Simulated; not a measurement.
All-electron atom: the radium ion Ra3+ in [Hg] 6p4 5f1 (not the ground configuration). Calculated with a radial shooting solver on a logarithmic mesh with Libxc functionals: Dirac Kohn-Sham, LDA (Slater exchange, VWN5 correlation), spin-unpolarised, spherical densities, point nucleus; open shells fill j = l - 1/2 first.

Spin-orbit splittings of the eigenvalues, e(l+1/2) - e(l-1/2), with zeta = 2 splitting/(2l+1) and mean radii in bohr:

\begin{tabular}{lrrrrr}
shell & occ. & splitting (eV) & zeta (eV) & <r> j=l-1/2 & <r> j=l+1/2 \\ \hline
2p & 6 & 3074 & 2049 & 0.04922 & 0.05891 \\
3p & 6 & 699.6 & 466.4 & 0.1481 & 0.1656 \\
3d & 10 & 145.1 & 58.04 & 0.1432 & 0.1484 \\
4p & 6 & 178.4 & 118.9 & 0.3431 & 0.3789 \\
4d & 10 & 33.12 & 13.25 & 0.3780 & 0.3891 \\
4f & 14 & 8.236 & 2.353 & 0.3850 & 0.3907 \\
5p & 6 & 39.42 & 26.28 & 0.7674 & 0.8496 \\
5d & 10 & 5.579 & 2.232 & 0.9793 & 1.010 \\
5f & 1 & 0.3634 & 0.1038 & 1.926 & 1.970 \\
6p & 4 & 6.206 & 4.137 & 1.857 & 2.070 \\
6d & 0 & 0.5933 & 0.2373 & 2.810 & 2.886 \\
\end{tabular}

Timing: the calculation behind this took 0.29 s of wall time on one thread (processor not recorded).
